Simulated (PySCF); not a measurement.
Al₂H₆O₂, neutral, multiplicity 1.

```xyz
10

Al     0.0000     0.0000     1.4443
Al     0.0000     0.0000    -1.4443
O      0.0000     1.1915     0.0000
H      0.0000     2.1558     0.0000
H      1.3840     0.0000     2.2187
H     -1.3840     0.0000     2.2187
O      0.0000    -1.1915     0.0000
H      0.0000    -2.1558     0.0000
H      1.3840     0.0000    -2.2187
H     -1.3840     0.0000    -2.2187
```

Geometry optimised at TPSSh-D3(BJ)/def2-SVP. A frequency run showed that this geometry is not a minimum. The isomer is the one that the SMILES or the coordinates give; other isomers of the formula were not compared.

Calculation: PBE/pcSseg-1 (PySCF). Non-relativistic, no solvent.

### Question
Give the absolute GIAO shielding of each atom: isotropic value and principal components (ppm). (The exact figures need the calculation; the answer reports its results.)

### Answer

```csv
atom,σ(iso),σ11,σ22,σ33,span
Al1,405.5,345.2,388.0,483.3,138.2
Al2,405.5,345.2,388.0,483.3,138.2
O3,304.3,244.8,300.1,368.1,123.3
H4,30.1,22.3,23.5,44.5,22.2
H5,26.5,23.8,24.1,31.6,7.8
H6,26.5,23.8,24.1,31.6,7.8
O7,304.3,244.8,300.1,368.1,123.3
H8,30.1,22.3,23.5,44.5,22.2
H9,26.5,23.8,24.1,31.6,7.8
H10,26.5,23.8,24.1,31.6,7.8
```
